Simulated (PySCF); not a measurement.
# Electric field gradients and quadrupole coupling constants

Species: WS(OMe)4, C₄H₁₂O₄SW (singlet state).
Structure used (PBE0-D3(BJ)/def2-SVP), in Å, numbered top down from 1:
```xyz
22
C4H12O4SW angstrom
W     -0.1173   -0.1123    0.8603
S     -0.3665   -0.3379    2.9709
O      1.7457   -0.2547    0.6362
C      2.6989    0.2530   -0.2370
H      2.6448   -0.2366   -1.2262
H      3.7046    0.0808    0.1796
H      2.5419    1.3385   -0.3679
O      0.1700    1.7227    0.4219
C     -0.6515    2.8488    0.4230
H     -1.7048    2.5731    0.2357
H     -0.3193    3.5529   -0.3575
H     -0.5993    3.3571    1.4015
O     -1.8832    0.1271    0.2557
C     -2.5694   -0.0948   -0.9313
H     -2.2372    0.5940   -1.7294
H     -3.6476    0.0600   -0.7653
H     -2.4018   -1.1334   -1.2685
O     -0.2446   -1.8072   -0.0033
C      0.5975   -2.9130   -0.0961
H      1.6552   -2.6188    0.0256
H      0.4691   -3.3995   -1.0772
H      0.3505   -3.6449    0.6925
```

Field gradients from the PBE0/pcSseg-1 (def2-TZVP on W) density (PySCF, non-relativistic but for the core potentials past Kr), principal values in atomic units, ordered |Vxx| ≤ |Vyy| ≤ |Vzz|:

```tsv
atom	Vxx	Vyy	Vzz
S2	0.1210	0.1741	-0.2951
O3	-0.6149	-0.8855	1.5004
O8	-0.7327	-0.8270	1.5598
O13	-0.6238	-0.8738	1.4976
O18	-0.7328	-0.8236	1.5563
```

**Question.** Find the asymmetry η = (Vxx − Vyy)/Vzz and the couplings χ = eQV/h (234.96 MHz × Q in barn × V in au), with Q(33S) = −0.0678 b, Q(17O) = −0.0256 b.

**Answer.** 
```tsv
atom	environment	nucleus	η	χzz (MHz)	χxx (MHz)	χyy (MHz)
S2	sulfur bonded to W	33S	0.18	4.701	-1.927	-2.774
O3	oxygen bonded to C and W	17O	0.18	-9.03	3.70	5.33
O8	oxygen bonded to C and W	17O	0.06	-9.38	4.41	4.97
O13	oxygen bonded to C and W	17O	0.17	-9.01	3.75	5.26
O18	oxygen bonded to C and W	17O	0.06	-9.36	4.41	4.95
```

**Question.** What is Vzz at O18 in SI units (1 au = 9.71736 × 10²¹ V/m²)?

**Answer.** 1.5563 au = 15.123 × 10²¹ V/m².

**Question.** And the gradient at the other heavy atoms, for which no coupling is worked out here?

**Answer.** 
| atom | environment | Vzz (au) | η |
| --- | --- | --- | --- |
| C4 | carbon bonded to O and 3 H | 0.425 | 0.09 |
| C9 | carbon bonded to O and 3 H | 0.415 | 0.02 |
| C14 | carbon bonded to O and 3 H | 0.422 | 0.09 |
| C19 | carbon bonded to O and 3 H | 0.416 | 0.03 |

**Question.** What couplings would deuterons (Q(2H) = 0.00286 b) have in place of the hydrogens, at this geometry?

**Answer.** 
| atom | bonded to | bond length (Å) | Vzz (au) | η | χzz (kHz) |
| --- | --- | --- | --- | --- | --- |
| H5 | C4 | 1.105 | 0.2765 | 0.08 | 186 |
| H6 | C4 | 1.102 | 0.2819 | 0.07 | 189 |
| H7 | C4 | 1.105 | 0.2743 | 0.06 | 184 |
| H10 | C9 | 1.105 | 0.2744 | 0.07 | 184 |
| H11 | C9 | 1.102 | 0.2824 | 0.07 | 190 |
| H12 | C9 | 1.104 | 0.2783 | 0.07 | 187 |
| H15 | C14 | 1.105 | 0.2760 | 0.08 | 185 |
| H16 | C14 | 1.102 | 0.2822 | 0.07 | 190 |
| H17 | C14 | 1.105 | 0.2744 | 0.06 | 184 |
| H20 | C19 | 1.105 | 0.2745 | 0.07 | 184 |
| H21 | C19 | 1.103 | 0.2820 | 0.07 | 190 |
| H22 | C19 | 1.104 | 0.2784 | 0.07 | 187 |

Geometry: PBE0-D3(BJ)/def2-SVP; no solvent, vibrations or thermal averaging. Atoms past krypton carry effective core potentials; spin–orbit coupling is left out. A larger basis could move these couplings by a tenth or more.

The run behind these numbers computed NMR shieldings as well. The run took 1.7 min of wall time (grids of density and orbitals included) on one thread of an Arm Neoverse V1, shared host with 32 logical CPUs at a one-minute load of 13, and the process peaked at 1.5 GiB of memory.
